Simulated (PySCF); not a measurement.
Tl, charge +1, triplet (a state made from the parent by changing its charge; the spin is typed, not shown lowest) (core potentials on Tl); R2SCAN/def2-SVP in PySCF.

Input for PySCF:
```python
from pyscf import gto, scf, dft

mol = gto.Mole()
mol.atom = '''
    Tl    0.00000000    0.00000000    0.00000000
'''
mol.basis = 'def2-svp'
mol.ecp = {'Tl': 'def2-svp'}
mol.charge = 1
mol.spin = 2
mol.verbose = 4
mol.build()

mf = dft.UKS(mol)
mf.xc = 'r2scan'
mf.kernel()
```

### Question
What does PySCF print? Leave out banner, timings and long lists.

### Answer

```
PySCF version 2.14.0

[INPUT] verbose = 4
[INPUT] num. atoms = 1
[INPUT] num. electrons = 20
[INPUT] charge = 1
[INPUT] spin (= nelec alpha-beta = 2S) = 2
[INPUT] symmetry False subgroup None
[INPUT] Mole.unit = angstrom
[INPUT] Symbol           X                Y                Z      unit          X                Y                Z       unit  Magmom
[INPUT]  1 Tl     0.000000000000   0.000000000000   0.000000000000 AA    0.000000000000   0.000000000000   0.000000000000 Bohr   0.0

nuclear repulsion = 0
number of shells = 10
number of NR pGTOs = 61
number of NR cGTOs = 26
basis = def2-svp
ecp = {'Tl': 'def2-svp'}

******** <class 'pyscf.dft.uks.UKS'> ********
method = UKS
initial guess = minao
damping factor = 0
level_shift factor = 0
DIIS = <class 'pyscf.scf.diis.CDIIS'>
diis_start_cycle = 1
diis_space = 8
diis_damp = 0
SCF conv_tol = 1e-09
SCF conv_tol_grad = None
SCF max_cycles = 50
direct_scf = True
direct_scf_tol = 1e-13
number electrons alpha = 11  beta = 9
XC library pyscf.dft.libxc version 7.1.2
    S. Lehtola, C. Steigemann, M. J. T. Oliveira, and M. A. L. Marques,  SoftwareX 7, 1–5 (2018)
XC functionals = r2scan
    J. W. Furness, A. D. Kaplan, J. Ning, J. P. Perdew, and J. Sun,  J. Phys. Chem. Lett. 11, 8208–8215 (2020)
    J. W. Furness, A. D. Kaplan, J. Ning, J. P. Perdew, and J. Sun,  J. Phys. Chem. Lett. 11, 9248–9248 (2020)
    J. W. Furness, A. D. Kaplan, J. Ning, J. P. Perdew, and J. Sun,  J. Phys. Chem. Lett. 11, 8208–8215 (2020)
    J. W. Furness, A. D. Kaplan, J. Ning, J. P. Perdew, and J. Sun,  J. Phys. Chem. Lett. 11, 9248–9248 (2020)
radial grids:
    Treutler-Ahlrichs [JCP 102, 346 (1995); DOI:10.1063/1.469408] (M4) radial grids

becke partition: Becke, JCP 88, 2547 (1988); DOI:10.1063/1.454033
pruning grids: <function nwchem_prune>
grids dens level: 3
symmetrized grids: False
atomic radii adjust function: <function treutler_atomic_radii_adjust>
small_rho_cutoff = 0
Set gradient conv threshold to 3.16228e-05
tot grids = 22928
init E= -150.93153524703

cycle= 1 E= -171.874608851283  delta_E= -20.9  |g|= 0.801  |ddm|= 8.69

cycle= 2 E= -172.033915249982  delta_E= -0.159  |g|= 0.436  |ddm|= 1.67

cycle= 3 E= -172.109925265159  delta_E= -0.076  |g|= 0.0319  |ddm|= 0.574

cycle= 4 E= -172.110496222785  delta_E= -0.000571  |g|= 0.0012  |ddm|= 0.0635

cycle= 5 E= -172.110497537238  delta_E= -1.31e-06  |g|= 6.09e-05  |ddm|= 0.00371

cycle= 6 E= -172.110497545683  delta_E= -8.45e-09  |g|= 1.59e-05  |ddm|= 0.000457

cycle= 7 E= -172.110497550306  delta_E= -4.62e-09  |g|= 1.55e-05  |ddm|= 0.000387

cycle= 8 E= -172.110497562007  delta_E= -1.17e-08  |g|= 1.52e-05  |ddm|= 0.000995

cycle= 9 E= -172.110497781044  delta_E= -2.19e-07  |g|= 3.88e-05  |ddm|= 0.0332

cycle= 10 E= -172.110497780609  delta_E= 4.35e-10  |g|= 3.53e-05  |ddm|= 0.000688

cycle= 11 E= -172.110497781844  delta_E= -1.24e-09  |g|= 2.83e-05  |ddm|= 0.00734

cycle= 12 E= -172.110497784485  delta_E= -2.64e-09  |g|= 4.88e-06  |ddm|= 0.00538

cycle= 13 E= -172.110497785102  delta_E= -6.17e-10  |g|= 2.51e-06  |ddm|= 0.00133

Extra cycle  E= -172.110497785138  delta_E= -3.65e-11  |g|= 1.33e-06  |ddm|= 3.09e-05
converged SCF energy = -172.110497785138  <S^2> = 2.0031784  2S+1 = 3.0021182
```
